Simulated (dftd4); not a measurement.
Input for dftd4:
```
$ dftd4 mol.xyz --func tpss --charge 0 --json dftd4.json --noedisp --property

# file mol.xyz
6

C     -0.98280623    -0.64031730     0.00918186
C      0.00892753     0.45680593     0.00356209
H     -0.51469410    -1.62955370    -0.00565307
H     -1.60234727    -0.53869636     0.89822118
H     -1.62802750    -0.52448715    -0.85962290
O      1.19854263     0.47422569    -0.01367611
```

**Question.** Predict the dispersion energy from dftd4 with D4 for tpss.

**Answer.** -1.93 kcal/mol

**Question.** What partial charges in atom order does D4 for tpss give?

**Answer.** C1 -0.16, C2 0.10, H3 0.13, H4 0.12, H5 0.12, O6 -0.32
